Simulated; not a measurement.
Reactions of C2H7FGeOS, SMILES `C[O][Ge]([CH3])([F])[SH]`.

Isolated molecules relaxed with PBE0-D4/def2-TZVP; ΔE leaves out vibrations. CCSD(T)/CBS adds triple-zeta CCSD(T) − MP2 to the extrapolated MP2 energy (def2 sets, frozen cores). This one scheme is used for every species. Open shells (•) are unrestricted, without spin–orbit coupling. For Ge outer-core shells are correlated without core-valence functions, which leaves a few kJ/mol of doubt a bond. Scalar relativity is left out up to krypton. One conformer a species, not always the lowest.

Q: Order these by ΔE at CCSD(T)/CBS, lowest first. (Best estimate.)
A. `C[O][Ge]([CH3])([F])[SH]` → `[CH3][Ge]([F])[SH]`• + `C[O]`•
B. `C[O][Ge]([CH3])([F])[SH]` + NH₃ → `[CH3][Ge]([NH2])([F])[SH]` + CH₃OH
C. `C[O][Ge]([CH3])([F])[SH]` + H₂ → `C[O][GeH]([F])[SH]` + CH₄
D. `C[O][Ge]([CH3])([F])[SH]` + H₂ → `C[O][GeH]([CH3])[SH]` + H–F
E. `C[O][Ge]([CH3])([F])[SH]` → dimethyl ether + `[F][Ge][SH]`
F. `C[O][Ge]([CH3])([F])[SH]` → `[CH3]`• + `C[O][Ge]([F])[SH]`•

A: C (-14.6 kJ/mol), B (+34.4 kJ/mol), D (+58.9 kJ/mol), E (+179.6 kJ/mol), F (+370.8 kJ/mol), A (+426.2 kJ/mol).

Largest T1 diagnostic: 0.019, for `C[O]`•.

Wall-clock times of runs on species here: PBE0-D4/def2-TZVP vibrational analysis (10 runs), 0.15 s to 1.7 min each. They ran on 2 to 4 threads of various AMD EPYC, Arm Neoverse and Intel Xeon processors (where recorded). Some shared hosts; development build.
